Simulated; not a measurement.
Reactions of `[F][SnH2][AsH2]`.

Isolated molecules relaxed with PBE0-D4/def2-TZVP; ΔE leaves out vibrations. CBS: MP2 limit from def2 TZ/QZ plus the TZ coupled-cluster correction, frozen cores. This one scheme is used for every species. def2 core potentials past Kr. For As, I, Sn outer-core shells are correlated without core-valence functions, which leaves a few kJ/mol of doubt a bond. Scalar relativity is left out up to krypton. Each species was taken in one conformer, which may not be the lowest.

Order these by ΔE at CCSD(T)/CBS, lowest first. (Estimate.)
A. `[F][SnH2][AsH2]` + `C=CCCO` → `C=C[CH2][SnH2][F]` + `OC[AsH2]`
B. `[F][SnH2][AsH2]` + `COC[SiH2]F` → `F[SiH2][CH2][SnH2][F]` + `CO[AsH2]`
C. `[F][SnH2][AsH2]` + H₂S → `[F][SnH2][SH]` + `[AsH3]`
D. `[F][SnH2][AsH2]` + `I[SiH]1CO1` → `[F][SnH2][I]` + `[AsH2][SiH]1CO1`
E. `[F][SnH2][AsH2]` + CH₃OH → `C[O][SnH2][F]` + `[AsH3]`

B (-6.3 kcal/mol), C (-1.3 kcal/mol), D (+0.7 kcal/mol), E (+7.8 kcal/mol), A (+18.5 kcal/mol).

Largest T1 diagnostic: 0.014, for `C[O][SnH2][F]`.

Wall times of runs on species here: PBE0-D4/def2-TZVP vibrational analysis (11 runs), 2.9 s to 3.5 min each. They ran on 2 to 4 threads of various AMD EPYC, Arm Neoverse and Intel Xeon processors (where recorded). Some shared hosts; development build.
